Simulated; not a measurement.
Cost and result for the atomization energy of CH₆OS₂Si, SMILES `CS[SiH](O)S` (11 atoms, 10 bonds).

Z-matrix (Å, degrees):
```
C
S 1 1.819
H 1 1.090 2 110.9
H 1 1.089 2 111.0 3 122.7
H 1 1.089 2 106.7 3 -118.6
Si 2 2.119 1 99.1 3 -56.4
S 6 2.133 2 106.1 1 168.1
O 6 1.640 2 115.3 1 -72.2
H 6 1.480 2 109.4 1 44.1
H 7 1.344 6 93.8 2 -36.6
H 8 0.960 6 116.7 2 -58.7
```

Charge 0, multiplicity 1. The structure was optimised at the PBE0-D4/def2-TZVP level. It is one conformer, not always the lowest. Program: an electronic-structure code. All runs use 4 threads of an Arm Neoverse V1 on a shared host. Times are those of one run each, without the atoms' runs, and a repeat can differ threefold. Electronic energies, without spin–orbit coupling; frozen cores. CCSD(T)/CBS adds CCSD(T) − MP2 in def2-TZVPP to the MP2 limit, and its time is that of the two runs behind it. T1 = 0.011. B3LYP takes the VWN-RPA correlation (the form of Gaussian; ORCA's B3LYP/G).

CCSD(T)/CBS is a level of theory with its own doubt, some kJ/mol a heavy atom from the limit and from the frozen cores, so smaller differences don't rank the functionals.

```json
{"level": "PBE-D4/def2-TZVPP (with forces)", "functions": "272", "wall time": "3.1 s", "atomization (kcal/mol)": "936.7", "difference from CCSD(T)/CBS": "9.3", "per bond": "0.9"}
{"level": "PBE0-D4/def2-TZVPP", "functions": "272", "wall time": "4.1 s", "atomization (kcal/mol)": "922.3", "difference from CCSD(T)/CBS": "-5.1", "per bond": "-0.5"}
{"level": "B3LYP-D4/def2-TZVPP (with forces)", "functions": "272", "wall time": "6 s", "atomization (kcal/mol)": "920.0", "difference from CCSD(T)/CBS": "-7.4", "per bond": "-0.7"}
{"level": "r2SCAN-D4/def2-TZVPP (with forces)", "functions": "272", "wall time": "6.5 s", "atomization (kcal/mol)": "928.3", "difference from CCSD(T)/CBS": "0.9", "per bond": "0.1"}
{"level": "B2PLYP/def2-TZVPP", "functions": "272", "wall time": "6.5 s", "atomization (kcal/mol)": "909.6", "difference from CCSD(T)/CBS": "-17.8", "per bond": "-1.8"}
{"level": "ωB97X-V/def2-TZVPP", "functions": "272", "wall time": "9.5 s", "atomization (kcal/mol)": "929.8", "difference from CCSD(T)/CBS": "2.4", "per bond": "0.2"}
{"level": "ωB97M-V/def2-TZVPP (with forces)", "functions": "272", "wall time": "14 s", "atomization (kcal/mol)": "930.3", "difference from CCSD(T)/CBS": "2.9", "per bond": "0.3"}
{"level": "MP2/def2-QZVPP", "functions": "504", "wall time": "25 s", "atomization (kcal/mol)": "930.2", "difference from CCSD(T)/CBS": "2.8", "per bond": "0.3"}
{"level": "CCSD(T)/def2-TZVPP", "functions": "272", "wall time": "3.3 min", "atomization (kcal/mol)": "898.2", "difference from CCSD(T)/CBS": "-29.2", "per bond": "-2.9"}
{"level": "CCSD(T)/CBS(def2)", "functions": "–", "wall time": "3.7 min", "atomization (kcal/mol)": "927.4", "difference from CCSD(T)/CBS": "0.0", "per bond": "0.0"}
```

The D4 term adds +11.5 kcal/mol with B3LYP and +6.0 kcal/mol with PBE0; it sums over pairs of atoms, weighted by their polarisabilities, and B3LYP, whose exchange is more repulsive, gets the larger term. In def2-TZVPP, CCSD(T) changes the Hartree–Fock value by +233.6 kcal/mol (the triples alone add +14.7 kcal/mol) and MP2 changes it by +248.3 kcal/mol; breaking electron pairs costs correlation energy, which Hartree–Fock lacks. From PBE to PBE0 (25 % exact exchange), in def2-TZVPP and without D4, the atomization energy moves by −13.3 kcal/mol: exact exchange takes away binding that semilocal exchange gives to molecules.
